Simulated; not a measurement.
Program: an electronic-structure code. Geometries: PBE0-D4/def2-TZVP. ΔE: electronic, gas phase. CCSD(T)/CBS adds triple-zeta CCSD(T) − MP2 to the extrapolated MP2 energy (def2 sets, frozen cores). This one scheme is used for every species. DFT in def2-TZVPP. B3LYP here is the variant with VWN-RPA as its local correlation; programs differ in this. HSE06 is defined as in plane-wave codes. For Br outer-core shells are correlated without core-valence functions, which leaves a few kJ/mol of doubt a bond. Scalar relativity is left out up to krypton. One conformer a species, not always the lowest. Close contacts that the SMILES don't draw, and that count in the energies: Br···B 2.40 Å in `B[SiH](Br)N=C`.

Consider the cleavage of the B–Si bond: `B[SiH](Br)N=C` + `[SiH3]N[SiH3]` → `BN([SiH3])[SiH3]` + `C=N[SiH2]Br`.

| level | ΔE (kcal/mol) | difference from CCSD(T)/CBS |
| --- | --- | --- |
| B97M-V | -29.4 | 3.2 |
| CAM-B3LYP-D4 | -33.5 | -0.9 |
| ωB97X-V | -32.4 | 0.2 |
| B2PLYP | -32.9 | -0.3 |
| PBE-QIDH | -31.6 | 1.0 |
| revPBE | -25.9 | 6.7 |
| PBE0 | -28.4 | 4.2 |
| B3LYP | -31.7 | 0.9 |
| HSE06 | -28.4 | 4.2 |
| CAM-B3LYP | -33.5 | -0.9 |
| HF/def2-TZVPP | -40.5 | -7.9 |
| SCS-MP2/def2-TZVPP | -35.1 | -2.5 |
| CCSD/def2-TZVPP | -34.1 | -1.5 |
| HF/def2-QZVPP | -40.8 | -8.2 |
| MP2/def2-QZVPP | -33.6 | -1.0 |
| HF/CBS(def2) | -40.8 | -8.2 |
| CCSD(T)/CBS | -32.6 | 0 |

Largest T1 diagnostic among the species: 0.013.

Leaving LDA and LC-ωPBE aside and taking each functional with its dispersion term where it has one, the values, not all of them listed here, spread over 9.2 kcal/mol, from BHLYP-D4 to PBE-D4. LDA lies +0.8 kcal/mol from PBE without D4. From r2SCAN to r2SCAN0 (25 % exact exchange), in def2-TZVPP and without D4, ΔE moves by −1.6 kcal/mol.

CCSD(T)/CBS has its own doubt, a few kJ/mol and more with outer-core shells, so smaller differences from it don't rank the levels.

Wall-clock times of runs on species here (8 to 12 atoms): PBE-D4/def2-TZVPP single point (4 runs), 1.6 to 3.8 s each; PBE0-D4/def2-TZVPP single point (4 runs), 1.9 to 4.5 s each; B3LYP-D4/def2-TZVPP single point (4 runs), 2.8 to 7.5 s each; B97M-V/def2-TZVPP single point (4 runs), 7 to 16 s each; PBE0-D4/def2-TZVP relaxation (4 runs), 18 to 64 s each; PBE0-D4/def2-TZVP vibrational analysis (4 runs), 72 s to 3.5 min each. They ran on 2 to 4 threads of Arm Neoverse N1 or Arm Neoverse V2 (where recorded). Some hosts were shared, and the program was a development build.
